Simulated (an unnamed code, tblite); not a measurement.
Bond stretch in Cr(Cp)2, C10H10Cr, triplet. The C2–H21 bond (C2 also carries C, C, Cr; H21 carries nothing else) is varied alone, starting from the PBE0/def2-SVP optimised geometry.

Levels: GFN2-xTB, 300 K electronic temperature (tblite); UKS-PBE0 = unrestricted PBE0/def2-SVP in the unnamed code; UKS-B3LYP = unrestricted B3LYP/def2-SVP in the unnamed code; UKS-PBE = unrestricted PBE/def2-SVP in the unnamed code.

Minimum and curvature come from a quartic fit to the scan points round the minimum of the rigid stretch. The energy at the longest distance isn't given for restricted levels, nor where a curve turns over.

```csv
method,R at the minimum / Å,force constant / mdyn Å⁻¹,E(3.20 Å) − E(min) / eV
GFN2-xTB,1.079,5.28,5.139
UKS-PBE0,1.089,5.80,4.625
UKS-B3LYP,1.089,5.70,4.639
UKS-PBE,1.097,5.45,4.532
```

The unrestricted solution behind UKS-PBE0 changes between 2.02 and 2.27 Å, which can leave a kink. The unrestricted determinant behind UKS-PBE0, UKS-B3LYP is spin-contaminated at 2.02 to 3.20 Å (<S²> up to 3.1, against 2.00 for a pure triplet). The unrestricted determinant behind UKS-PBE is spin-contaminated at 2.02 to 3.20 Å (<S²> up to 3.0, against 2.00 for a pure triplet).
